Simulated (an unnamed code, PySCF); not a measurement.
Process, species as SMILES: [As]#[As] [λ1-arsanylarsenic] -> [As]#[As] as triplet, charge 0
Geometries: B3LYP-D3(BJ)/def2-TZVP minima from the unnamed code. Unstable Hartree-Fock reference: [As]#[As]. Markedly spin-contaminated UHF reference, which strains HF, MP2 and, less, CCSD(T): [As]#[As] as triplet, charge 0. High T1 diagnostic, so coupled cluster is less sure: [As]#[As] as triplet, charge 0. A spin state is the lowest found, not a proven ground state.
Geometry of the first species:
SMILES: [As]#[As]
```xyz
2

As     0.0000     0.0000    -1.0521
As     0.0000     0.0000     1.0521
```

Quantity: adiabatic triplet-singlet gap (0 K, with B3LYP-D3(BJ) harmonic zero-point energies from PySCF), in kcal/mol. Correlated levels leave the core frozen unless marked. UHF or UKS for open shells. No spin-orbit coupling. Frozen are the shells of the preceding noble gas and the d and f shells that filled before the atom's block. Non-relativistic. CBS marks a two-point X^-3 extrapolation of the correlation energy; Hartree-Fock from the larger set.

CCSD(T)/CBS(aug-cc-pVTZ,aug-cc-pVQZ) (unnamed code) gives 47.9 kcal/mol.

Another calculation gave 37.2 kcal/mol. Which level was it?
A. SVWN5/def2-TZVPD (unnamed code)
B. r2SCANh/def2-TZVPD (unnamed code)
C. LC-wPBE/def2-TZVPD (unnamed code)
D. BLYP/def2-TZVPD (unnamed code)

C, LC-wPBE/def2-TZVPD (unnamed code). The others give 41.9 (r2SCANh), 52.8 (SVWN5), 45.7 (BLYP) kcal/mol.
